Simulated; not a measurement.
Reactions of Cl3HSeSi, SMILES `Cl[Si](Cl)(Cl)[SeH]`.

Gas-phase electronic energies from the program, PBE0-D4/def2-TZVP geometries. CCSD(T)/CBS is the MP2 limit (def2-TZVPP, def2-QZVPP) plus CCSD(T) − MP2 in def2-TZVPP, frozen cores. This one scheme is used for every species, atoms too. Functionals use def2-TZVPP. B3LYP here is the variant with VWN-RPA as its local correlation; programs differ in this. Open shells (•) are unrestricted, without spin–orbit coupling. Spin–orbit coupling would lower the free atoms: a little for Cl. def2 core potentials past Kr. Bonds to I, Li, Se are less sure, by a few kJ/mol each and by 10 to 20 or more in all where they break to atoms, as the def2 sets lack core-valence functions. Scalar relativity is left out up to krypton. One conformer a species, not always the lowest. Close contacts that the SMILES don't draw, and that count in the energies: Se···Al 2.75 Å in `[AlH2][BH]C[SeH]`.

```tsv
reaction	B3LYP-D4 (kJ/mol)	HF/CBS(def2) (kJ/mol)	PBE0-D4 (kJ/mol)	CCSD(T)/CBS(def2) (kJ/mol)
`Cl[Si](Cl)(Cl)[SeH]` + `[Li][O][Si](C)(C)C` → `C[Si](C)(C)[Se][Si](Cl)(Cl)Cl` + `[Li][OH]`	44	87	36	45
`Cl[Si](Cl)(Cl)[SeH]` + H₂S → `S[Si](Cl)(Cl)Cl` + H₂Se	1	-1	1	3
`Cl[Si](Cl)(Cl)[SeH]` + `N=C=C(F)[SiH3]` → `N=C=C([SiH3])[SeH]` + `F[Si](Cl)(Cl)Cl`	-170	-192	-165	-179
`Cl[Si](Cl)(Cl)[SeH]` → Cl• + `Cl[Si](Cl)[SeH]`•	429	335	444	460
`Cl[Si](Cl)(Cl)[SeH]` + `F[SiH](F)F` → `F[Si](F)(F)[SeH]` + `Cl[SiH](Cl)Cl`	7	-3	5	7
`Cl[Si](Cl)(Cl)[SeH]` + `BOCO` → `OCOB[SeH]` + `Cl[SiH](Cl)Cl`	-2	-8	-4	-4
`Cl[Si](Cl)(Cl)[SeH]` + `CC[BH][AlH2]` → `C[Si](Cl)(Cl)Cl` + `[AlH2][BH]C[SeH]`	20	29	14	14
`Cl[Si](Cl)(Cl)[SeH]` + CH₃OH → `CO[Si](Cl)(Cl)[SeH]` + HCl	-20	-25	-12	-20
`Cl[Si](Cl)(Cl)[SeH]` + CH₃OH → `CO[Si](Cl)(Cl)Cl` + H₂Se	-57	-76	-46	-54
`Cl[Si](Cl)(Cl)[SeH]` + `COC(Cl)I` → `CO[Si](Cl)(Cl)[SeH]` + `ClC(Cl)I`	10	7	16	5
```

Largest T1 diagnostic: 0.015, for `N=C=C(F)[SiH3]`.

Wall times of runs on species here (2 to 18 atoms): PBE0-D4/def2-TZVPP single point (25 runs), 0.2 to 16 s each on 2 to 4 threads, plus one NVIDIA H100 GPU for 3 of the runs; PBE0-D4/def2-TZVP vibrational analysis (21 runs), 1.5 s to 3.8 min each on 2 to 4 threads, plus one NVIDIA H100 GPU for one of the runs. They ran on various AMD EPYC, Arm Neoverse and Intel Xeon processors (where recorded). Some hosts and some GPUs were shared with other jobs. The program was a development build.
